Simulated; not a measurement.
Neutral chlorine, configuration [Ne] 3s2 3p5 (the NIST ground configuration). Calculated with a radial shooting solver on a logarithmic mesh with Libxc functionals: non-relativistic Kohn-Sham, SCAN, spin-polarised, spherical densities, point nucleus; open shells are filled with parallel spins first; meta-GGA in the generalised Kohn-Sham scheme.

Normalised radial functions P(r) = r R(r), r in bohr:

```
   r/bohr * 3s up (the largest magnitude, 0.884, reaches the edge; | marks zero)
 0.006154                             | *
 0.007823                             |  *
  0.01002                             |  *
  0.01274                             |   *
  0.01633                             |    *
  0.02093                             |    *
   0.0266                             |     *
  0.03409                             |      *
  0.04334                             |      *
  0.05554                             |      *
   0.0706                             |     *
  0.09048                             |   *
   0.1159                             |*
   0.1474                          *  |
   0.1889                     *       |
   0.2401                 *           |
   0.3077                *            |
   0.3911                  *          |
   0.5012                         *   |
   0.6423                             |     *
   0.8165                             |                *
    1.046                             |                        *
     1.33                             |                          *
    1.705                             |                      *
    2.167                             |               *
    2.777                             |        *
    3.558                             |   *
    4.524                             |*
    5.797                             *
```

3s up: eigenvalue -22.078 eV, 2 radial nodes at r = 0.122, 0.558 bohr, <r> = 1.54 bohr, 90 % of the charge inside 2.35 bohr.

Time and hardware: the calculation behind this took 0.13 s of wall time on one thread of Arm Neoverse V2. The host was shared, so the time is rough.
